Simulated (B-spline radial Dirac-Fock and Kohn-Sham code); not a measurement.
**Dipole and non-dipole photoemission parameters of Og 5p3/2**

System: the Og atom, [Rn] 5f14 6d10 7s2 7p6 (predicted ground configuration); threshold 610.0 eV (orbital energy of the model). Method: Dirac-Hartree-Slater photoionisation with a Latter tail; cross sections with all multipoles, angular parameters from the dipole term and its interference with E2. Computed with a radial B-spline solver.

For linearly polarised light dσ/dΩ = σ/(4π) [1 + β P₂(cos θ) + (δ + γ cos²θ) sin θ cos φ], with θ from the polarisation vector and φ the angle between the beam and the projection of the electron momentum on the plane normal to the polarisation.

```csv
hν (eV),σ (kb),β,γ,δ
751,128,-0.789,-0.252,0.125
1150,78.8,-0.066,0.076,0.109
1486.9,57.3,0.271,0.277,0.075
2020,37.8,0.594,0.413,0.035
2560,26.3,0.795,0.432,0.009
2690,24.3,0.833,0.427,0.004
2984.4,20.6,0.907,0.406,-0.004
5830,6.60,1.289,0.122,-0.018
6000,6.25,1.302,0.109,-0.017
7460,4.15,1.396,0.025,-0.007
8500,?,?,?,?
9251.7,2.73,1.478,-0.015,0.007
11300,1.82,1.545,0.005,0.022
12000,1.61,1.563,0.024,0.027
13500,1.25,1.598,0.081,0.038
```

Task: Give the values at 8500 eV.

Result: σ = 3.23 kb, β = 1.447, γ = -0.005, δ = 0.001.
